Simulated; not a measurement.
Calculated with an electronic-structure code (gas phase, PBE0-D4/def2-TZVP geometries, no zero-point term in ΔE). CCSD(T)/CBS adds triple-zeta CCSD(T) − MP2 to the extrapolated MP2 energy (def2 sets, frozen cores). DFT in def2-TZVPP. B3LYP here is the variant with VWN-RPA as its local correlation; programs differ in this. One conformer a species, not always the lowest.

`C[B](C)[AlH2]` + `C=C(F)CS` → `C[B](F)[AlH2]` + `C=C(C)CS`  (formal exchange of groups at a B–C bond)

`C[B](C)[AlH2]`:

```xyz
12

C     0.168    0.362   -1.531
B    -0.012   -0.015   -0.020
C    -0.892   -1.269    0.314
Al    0.911    1.140    1.530
H     0.342    1.416   -1.758
H     1.091   -0.164   -1.829
H    -0.623   -0.025   -2.184
H    -1.903   -0.853    0.466
H    -0.654   -1.806    1.234
H    -0.982   -1.983   -0.512
H     2.413    0.873    2.008
H     0.140    2.323    2.280
```

`C=C(F)CS`:

```xyz
10

C    -1.442   -0.848    0.235
C    -0.441   -0.199   -0.332
F    -0.186   -0.368   -1.641
C     0.498    0.757    0.298
S     2.214    0.157    0.353
H    -2.064   -1.522   -0.338
H    -1.646   -0.712    1.287
H     0.210    0.924    1.336
H     0.469    1.717   -0.223
H     2.388    0.094   -0.976
```

`C[B](F)[AlH2]`:

```xyz
9

C     0.589    0.604   -1.202
B    -0.575    0.082   -0.298
F    -1.820    0.231   -0.768
Al   -0.362   -0.825    1.659
H     1.022    1.495   -0.728
H     1.410   -0.118   -1.267
H     0.268    0.878   -2.210
H    -0.212   -2.403    1.829
H    -0.321    0.057    2.986
```

`C=C(C)CS`:

Z-matrix (Å, degrees):
```
C
C 1 1.494
H 1 1.093 2 110.6
H 1 1.095 2 110.5 3 118.1
H 1 1.090 2 111.5 3 -121.3
C 2 1.496 1 116.8 3 -56.1
C 2 1.330 1 122.9 3 124.1
S 6 1.821 2 113.6 1 66.6
H 6 1.094 2 110.8 1 -49.7
H 6 1.090 2 111.2 1 -169.6
H 7 1.084 2 121.4 1 -0.3
H 7 1.085 2 121.4 1 179.5
H 8 1.343 6 96.1 2 59.7
```

**Question.** Is it downhill or uphill in electronic energy at CCSD(T)/CBS, and by how much? (Best estimate.)

**Answer.** The program gave: Downhill: ΔE = -180.0 kJ/mol.

**Question.** What do these levels give: r2SCAN-D4, PBE0-D4, ωB97X-V, ωB97M-V, PBE, r2SCAN, PBE0, B3LYP, SCS-MP2/def2-TZVPP, CCSD(T)/def2-TZVPP, HF/def2-QZVPP, CCSD/CBS(def2)? (An estimate is asked.)

**Answer.** The calculation gave: r2SCAN-D4 -167.0, PBE0-D4 -168.8, ωB97X-V -171.1, ωB97M-V -172.2, PBE -163.1, r2SCAN -166.5, PBE0 -167.5, B3LYP -170.7, SCS-MP2/def2-TZVPP -185.0, CCSD(T)/def2-TZVPP -179.9, HF/def2-QZVPP -179.9, CCSD/CBS(def2) -179.9 kJ/mol.

Largest T1 diagnostic among the species: 0.013.

From PBE to PBE0 (25 % exact exchange), in def2-TZVPP and without D4, ΔE moves by −4.4 kJ/mol.

Wall-clock times of runs on species here (9 to 13 atoms): PBE0-D4/def2-TZVPP single point (4 runs), 2.5 to 4.4 s each; wB97X-V/def2-TZVPP single point (4 runs), 6.5 to 13 s each; B97M-V/def2-TZVPP single point (3 runs), 7 to 14 s each; MP2/def2-QZVPP single point (4 runs), 20 to 35 s each; PBE0-D4/def2-TZVP relaxation (4 runs), 23 s to 2.2 min each; CCSD(T)/def2-TZVPP single point (4 runs), 73 s to 9.5 min each. They ran on 2 to 4 threads of Arm Neoverse V1 or Arm Neoverse V2 (where recorded). Some hosts were shared with other jobs. The program was a development build.
